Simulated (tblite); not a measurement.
Species: C4H14OSi2.
Numbering: `[CH3:1][CH2:2][O:3][CH2:4][Si@H:5]([CH3:6])[SiH3:7]` (hydrogens: H8, H9, H10 on C1; H11, H12 on C2; H13, H14 on C4; H15 on Si5; H16, H17, H18 on C6; H19, H20, H21 on Si7)

Computed with GFN2-xTB (tblite), gas phase: L-BFGS steps from a force-field or distance-geometry start until the largest atomic force falls under 0.01 eV/Å.

Step 39: E = -631.2001 eV
```
atom  x, y, z in Å  |  force x, y, z in eV/Å
C1      2.8690    0.1065   -1.4658    0.003  -0.027  -0.027
C2      2.2164    0.6618   -0.2112   -0.002  -0.019  -0.009
O3      0.8874    0.2005   -0.1382   -0.012   0.001   0.016
C4      0.2223    0.5790    1.0493   -0.002   0.016  -0.002
Si5    -1.5662   -0.0944    0.9070   -0.005  -0.006   0.003
C6     -1.4661   -1.9983    0.9154   -0.002  -0.010   0.005
Si7    -2.6858    0.7387   -0.9450    0.019  -0.009   0.025
H8      3.8917    0.4647   -1.5449   -0.004   0.027   0.000
H9      2.3090    0.4153   -2.3437   -0.005   0.029  -0.007
H10     2.8776   -0.9789   -1.4311   -0.014  -0.036   0.016
H11     2.2297    1.7644   -0.2295   -0.023   0.001   0.014
H12     2.7736    0.3362    0.6829   -0.011  -0.004   0.006
H13     0.2336    1.6737    1.1531   -0.010   0.016   0.001
H14     0.7560    0.1792    1.9253   -0.017  -0.002  -0.031
H15    -2.2216    0.3254    2.1700    0.037  -0.031   0.005
H16    -0.9214   -2.3764    1.7778   -0.014   0.024  -0.003
H17    -0.9624   -2.3698    0.0264    0.000   0.037   0.003
H18    -2.4604   -2.4366    0.9372    0.009   0.000  -0.005
H19    -2.6981    2.2058   -1.0003    0.020  -0.005  -0.010
H20    -2.1941    0.2792   -2.2464    0.018  -0.001   0.012
H21    -4.0991    0.3410   -0.8850    0.014  -0.002  -0.014
```

Step 40: E = -631.2006 eV
```
atom  x, y, z in Å  |  force x, y, z in eV/Å
C1      2.8660    0.1051   -1.4663    0.001  -0.023  -0.033
C2      2.2143    0.6611   -0.2115   -0.001  -0.023  -0.006
O3      0.8850    0.2019   -0.1368   -0.019  -0.001   0.006
C4      0.2216    0.5797    1.0520    0.015   0.010  -0.007
Si5    -1.5649   -0.0938    0.9069   -0.045   0.001   0.015
C6     -1.4633   -1.9968    0.9156    0.000  -0.028   0.007
Si7    -2.6843    0.7390   -0.9467    0.031  -0.019   0.050
H8      3.8885    0.4644   -1.5464   -0.009   0.015   0.004
H9      2.3059    0.4147   -2.3440   -0.008   0.026  -0.006
H10     2.8734   -0.9806   -1.4315   -0.007  -0.022   0.015
H11     2.2289    1.7631   -0.2288   -0.021   0.022   0.007
H12     2.7713    0.3352    0.6820    0.000  -0.012   0.019
H13     0.2322    1.6738    1.1581   -0.003   0.027  -0.003
H14     0.7561    0.1782    1.9263   -0.016  -0.002  -0.024
H15    -2.2221    0.3253    2.1701    0.039  -0.033  -0.005
H16    -0.9191   -2.3766    1.7780   -0.016   0.033  -0.009
H17    -0.9581   -2.3660    0.0264   -0.001   0.031   0.004
H18    -2.4571   -2.4365    0.9359    0.012   0.003  -0.008
H19    -2.6953    2.2052   -1.0018    0.020   0.009  -0.011
H20    -2.1906    0.2788   -2.2459    0.023  -0.006  -0.004
H21    -4.0974    0.3419   -0.8883    0.006  -0.005  -0.013
```

Step 41: E = -631.2011 eV
```
atom  x, y, z in Å  |  force x, y, z in eV/Å
C1      2.8617    0.1029   -1.4675   -0.007  -0.011  -0.026
C2      2.2115    0.6598   -0.2120   -0.001  -0.020   0.001
O3      0.8813    0.2039   -0.1350   -0.021  -0.001  -0.010
C4      0.2204    0.5809    1.0554    0.024   0.004  -0.014
Si5    -1.5640   -0.0929    0.9074   -0.075   0.007   0.026
C6     -1.4593   -1.9949    0.9159   -0.001  -0.037   0.005
Si7    -2.6815    0.7388   -0.9480    0.038  -0.023   0.061
H8      3.8838    0.4640   -1.5488   -0.017  -0.006   0.009
H9      2.3014    0.4142   -2.3446   -0.010   0.016  -0.003
H10     2.8672   -0.9834   -1.4320    0.003   0.001   0.008
H11     2.2275    1.7615   -0.2276   -0.016   0.033  -0.003
H12     2.7680    0.3333    0.6810    0.010  -0.021   0.026
H13     0.2300    1.6743    1.1648    0.009   0.034  -0.011
H14     0.7558    0.1764    1.9272   -0.012  -0.002  -0.009
H15    -2.2229    0.3250    2.1702    0.036  -0.032  -0.005
H16    -0.9160   -2.3759    1.7782   -0.014   0.037  -0.009
H17    -0.9517   -2.3597    0.0264   -0.001   0.018   0.002
H18    -2.4522   -2.4364    0.9338    0.009  -0.001  -0.011
H19    -2.6906    2.2045   -1.0036    0.018   0.019  -0.011
H20    -2.1848    0.2776   -2.2451    0.026  -0.010  -0.015
H21    -4.0946    0.3429   -0.8930    0.001  -0.007  -0.011
```

Q: Estimate the geometry and energy of step 42. (The exact step hangs on the optimiser's Hessian estimate; all steps are aligned on step 41, rigid shifts and turns removed.)

A: E = -631.2018 eV, largest force 0.083 eV/Å
```
atom  x, y, z in Å  |  force x, y, z in eV/Å
C1      2.8562    0.1000   -1.4693   -0.018   0.009  -0.007
C2      2.2080    0.6582   -0.2127   -0.004  -0.007   0.010
O3      0.8765    0.2064   -0.1333   -0.017   0.001  -0.024
C4      0.2189    0.5822    1.0591    0.017   0.001  -0.018
Si5    -1.5644   -0.0917    0.9089   -0.076   0.007   0.032
C6     -1.4543   -1.9926    0.9161   -0.005  -0.029  -0.001
Si7    -2.6771    0.7381   -0.9485    0.034  -0.018   0.047
H8      3.8779    0.4634   -1.5517   -0.022  -0.029   0.012
H9      2.2954    0.4139   -2.3455   -0.012   0.002   0.000
H10     2.8597   -0.9867   -1.4325    0.013   0.026  -0.003
H11     2.2258    1.7600   -0.2263   -0.008   0.029  -0.013
H12     2.7643    0.3306    0.6802    0.014  -0.026   0.022
H13     0.2270    1.6752    1.1728    0.025   0.032  -0.020
H14     0.7550    0.1738    1.9281   -0.005   0.001   0.005
H15    -2.2247    0.3245    2.1702    0.026  -0.026   0.010
H16    -0.9121   -2.3744    1.7783   -0.006   0.034  -0.002
H17    -0.9436   -2.3512    0.0263    0.001   0.002  -0.002
H18    -2.4459   -2.4362    0.9307    0.000  -0.012  -0.015
H19    -2.6840    2.2038   -1.0054    0.017   0.020  -0.011
H20    -2.1764    0.2756   -2.2437    0.025  -0.010  -0.014
H21    -4.0909    0.3439   -0.8987    0.002  -0.008  -0.009
```

The energy changes by -0.0007 eV. The first-order estimate −F·Δx gives -0.0009 eV and the mean of the old and new forces, exact on a quadratic surface, -0.0006 eV. The step makes an angle of 79° with the force vector and moves no atom by more than 0.012 Å.

What follows is the cost of the whole relaxation. The run took 2.6 s on Arm Neoverse N1, one thread (shared host).
